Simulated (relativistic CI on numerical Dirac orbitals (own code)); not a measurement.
# Forbidden lines of Es LXX

These numbers are calculated, not measured: Dirac-Coulomb-Breit CI, separate exchange-only KLI orbitals for each configuration, model QED, unscaled Slater integrals (own radial code, finite nucleus).

Configurations in the expansion (outside the closed core [Ar]): 3d¹⁰4s², 3d¹⁰4s4p, 3d¹⁰4p², 3d¹⁰4s4d, 3d¹⁰4s4f, 3d¹⁰4d², 3d¹⁰4p4d, 3d¹⁰4f², 3d¹⁰4p4f, 3d¹⁰4d4f, 3d¹⁰4s5s, 3d¹⁰4s5p, 3d¹⁰4s5d, 3d¹⁰4s5f, 3d¹⁰4s5g, 3d¹⁰4s6s, 3d¹⁰4s6p, 3d¹⁰4s6d, 3d⁹4s²4p, 3d¹⁰4s6f, 3d¹⁰4s7s, 3d⁹4s²4d, 3d⁹4s²4f, 3d⁹4s²5s, 3d⁹4s²5p, 3d⁹4s²5d. Double excitations out of closed p, d and f shells are left out; levels of such configurations are missing from the list, as are those of other unlisted configurations, and high levels can miss mixing partners. These lack a partner that the ground configuration has and come out too high: 3d⁹4s²4p, 3d⁹4s²4d, 3d⁹4s²4f, 3d⁹4s²5s, 3d⁹4s²5p.

| λ vac (nm) | Lower | Upper | Type | A (s⁻¹) | gf | Branching (%) |
| --- | --- | --- | --- | --- | --- | --- |
| 0.28410 | 3d¹⁰4s² ¹S0 [1] | 3d⁹4s²4f ¹D°2 [156] | M2 | 2.09e+10 | 1.26e-04 | 3.8 |
| 0.28481 | 3d¹⁰4s² ¹S0 [1] | 3d⁹4s²4d ³D2 [153] | E2 | 6.35e+10 | 3.86e-04 | 4.8 |
| 0.30308 | 3d¹⁰4s² ¹S0 [1] | 3d⁹4s²4d ¹D2 [138] | E2 | 2.29e+11 | 1.58e-03 | 15.1 |
| 0.36645 | 3d¹⁰4s4p ³P°2 [5] | 3d⁹4s²4p ³D°2 [134] | E2 | 3.48e+10 | 3.51e-04 | 68.1 |
| 0.36663 | 3d¹⁰4s4d ³D3 [11] | 3d⁹4s²4d ³F3 [154] | E2 | 2.98e+10 | 4.21e-04 | 2.4 |
| 0.36674 | 3d¹⁰4s4f ³F°2 [17] | 3d⁹4s²4f ³G°3 [163] | E2 | 2.01e+10 | 2.84e-04 | 2.1 |
| 0.36685 | 3d¹⁰4s4f ³F°4 [19] | 3d⁹4s²4f ³G°4 [168] | E2 | 2.71e+10 | 4.92e-04 | 4.9 |
| 0.36690 | 3d¹⁰4s4p ³P°2 [5] | 3d⁹4s²4p ³F°3 [133] | E2 | 2.01e+10 | 2.84e-04 | 39.5 |
| 0.36692 | 3d¹⁰4s4d ³D3 [11] | 3d⁹4s²4d ³D2 [153] | E2 | 3.96e+10 | 4.00e-04 | 3.0 |
| 0.36695 | 3d¹⁰4s4f ³F°3 [18] | 3d⁹4s²4f ³G°3 [163] | E2 | 2.94e+10 | 4.15e-04 | 3.1 |
| 0.36706 | 3d¹⁰4s4f ³F°4 [19] | 3d⁹4s²4f ³F°3 [167] | E2 | 3.69e+10 | 5.22e-04 | 6.7 |
| 0.36740 | 3d¹⁰4s4p ³P°0 [2] | 3d⁹4s²4p ³F°2 [109] | E2 | 2.03e+10 | 2.05e-04 | 39.6 |
| 0.36763 | 3d¹⁰4s4f ³F°4 [19] | 3d⁹4s²4f ³H°5 [165] | E2 | 1.53e+10 | 3.40e-04 | 2.8 |
| 0.36767 | 3d¹⁰4s4d ³D3 [11] | 3d⁹4s²4d ³P1 [151] | E2 | 4.59e+10 | 2.79e-04 | 3.7 |
| 0.36769 | 3d¹⁰4s4f ¹F°3 [20] | 3d⁹4s²4f ³G°4 [168] | E2 | 2.21e+10 | 4.03e-04 | 4.0 |
| 0.36777 | 3d¹⁰4s4f ³F°3 [18] | 3d⁹4s²4f ³F°2 [162] | E2 | 3.75e+10 | 3.80e-04 | 4.0 |
| 0.36802 | 3d¹⁰4s4f ³F°2 [17] | 3d⁹4s²4f ³H°4 [161] | E2 | 3.15e+10 | 5.76e-04 | 3.4 |
| 0.36808 | 3d¹⁰4s4f ³F°4 [19] | 3d⁹4s²4f ³P°2 [164] | E2 | 4.34e+10 | 4.41e-04 | 8.0 |
| 0.36847 | 3d¹⁰4s4f ¹F°3 [20] | 3d⁹4s²4f ³H°5 [165] | E2 | 3.26e+10 | 7.29e-04 | 6.0 |
| 0.36869 | 3d¹⁰4s4d ¹D2 [12] | 3d⁹4s²4d ³G4 [152] | E2 | 3.19e+10 | 5.84e-04 | 2.6 |
| 0.36876 | 3d¹⁰4s4p ³P°1 [3] | 3d⁹4s²4p ³F°2 [109] | E2 | 2.92e+10 | 2.98e-04 | 57.1 |
| 0.36922 | 3d¹⁰4s4p ¹P°1 [6] | 3d⁹4s²4p ³D°2 [134] | E2 | 1.51e+10 | 1.54e-04 | 29.5 |
| 0.36968 | 3d¹⁰4s4p ¹P°1 [6] | 3d⁹4s²4p ³F°3 [133] | E2 | 2.91e+10 | 4.17e-04 | 57.0 |
| 0.39744 | 3d¹⁰4s4p ³P°2 [5] | 3d⁹4s²4p ³D°3 [124] | E2 | 2.59e+10 | 4.29e-04 | 58.0 |
| 0.39774 | 3d¹⁰4s4d ³D3 [11] | 3d⁹4s²4d ³F4 [139] | E2 | 2.86e+10 | 6.11e-04 | 2.3 |
| 0.39800 | 3d¹⁰4s4p ³P°2 [5] | 3d⁹4s²4p ¹D°2 [122] | E2 | 1.31e+10 | 1.56e-04 | 30.0 |
| 0.39807 | 3d¹⁰4s4f ³F°4 [19] | 3d⁹4s²4f ³G°5 [158] | E2 | 2.99e+10 | 7.80e-04 | 5.5 |
| 0.39835 | 3d¹⁰4s4f ³F°4 [19] | 3d⁹4s²4f ³F°4 [157] | E2 | 1.96e+10 | 4.19e-04 | 3.6 |
| 0.39842 | 3d¹⁰4s4p ³P°2 [5] | 3d⁹4s²4p ³F°4 [121] | E2 | 4.28e+10 | 9.17e-04 | 97.0 |
| 0.39845 | 3d¹⁰4s4f ³F°2 [17] | 3d⁹4s²4f ³F°3 [149] | E2 | 2.54e+10 | 4.22e-04 | 2.7 |
| 0.39858 | 3d¹⁰4s4f ³F°3 [18] | 3d⁹4s²4f ³G°4 [150] | E2 | 2.78e+10 | 5.95e-04 | 3.0 |
| 0.39863 | 3d¹⁰4s4p ³P°0 [2] | 3d⁹4s²4p ³P°2 [103] | E2 | 2.56e+10 | 3.04e-04 | 59.8 |
| 0.39890 | 3d¹⁰4s4d ³D3 [11] | 3d⁹4s²4d ³G5 [136] | E2 | 4.34e+10 | 1.14e-03 | 3.5 |
| 0.39891 | 3d¹⁰4s4f ¹F°3 [20] | 3d⁹4s²4f ¹F°3 [159] | E2 | 3.05e+10 | 5.09e-04 | 5.4 |
| 0.39900 | 3d¹⁰4s4f ³F°2 [17] | 3d⁹4s²4f ³D°2 [148] | E2 | 3.35e+10 | 4.00e-04 | 3.6 |
| 0.39933 | 3d¹⁰4s4f ¹F°3 [20] | 3d⁹4s²4f ³F°4 [157] | E2 | 2.24e+10 | 4.82e-04 | 4.2 |
| 0.39946 | 3d¹⁰4s4d ¹D2 [12] | 3d⁹4s²4d ¹D2 [138] | E2 | 3.27e+10 | 3.91e-04 | 2.2 |
| 0.39957 | 3d¹⁰4s4f ³F°4 [19] | 3d⁹4s²4f ³H°6 [155] | E2 | 4.17e+10 | 1.30e-03 | 7.9 |
| 0.39969 | 3d¹⁰4s4f ³F°3 [18] | 3d⁹4s²4f ³H°5 [147] | E2 | 4.08e+10 | 1.08e-03 | 4.5 |
| 0.40010 | 3d¹⁰4s4p ³P°1 [3] | 3d⁹4s²4p ³F°3 [104] | E2 | 4.18e+10 | 7.02e-04 | 98.6 |
| 0.40020 | 3d¹⁰4s4f ¹F°3 [20] | 3d⁹4s²4f ¹D°2 [156] | E2 | 3.57e+10 | 4.29e-04 | 6.5 |
| 0.40023 | 3d¹⁰4s4p ³P°1 [3] | 3d⁹4s²4p ³P°2 [103] | E2 | 1.69e+10 | 2.03e-04 | 39.5 |
| 0.40071 | 3d¹⁰4s4p ¹P°1 [6] | 3d⁹4s²4p ³D°3 [124] | E2 | 1.69e+10 | 2.84e-04 | 37.8 |
| 0.40078 | 3d¹⁰4s4d ¹D2 [12] | 3d⁹4s²4d ¹P1 [135] | E2 | 3.73e+10 | 2.70e-04 | 3.1 |
| 0.40127 | 3d¹⁰4s4p ¹P°1 [6] | 3d⁹4s²4p ¹D°2 [122] | E2 | 2.94e+10 | 3.55e-04 | 67.3 |

Terms are leading LS components. Brackets give the number of a level in order of energy, since labels repeat. The list gives strong lines, with weight on those to low levels, among the lowest 172 of 202 levels, so that lines to higher ones, which can be the strongest, are missing. Levels whose partners in the same complex of configurations lie outside the list can be far off, and so can their lines. Rates are taken at the computed energies, electric ones in the length gauge.

At this charge energies of transitions that change n are usually good to better than 1 %, and those within a shell (Δn = 0) to a few per cent.

LS names give the leading component of a level, which can be under half, so a name can repeat, a term be missing and a line seem to break the LS rules.

Timing: the run behind this took 1.7 s of wall time on one thread of Arm Neoverse V2. The host was shared with other jobs, which can slow a run.
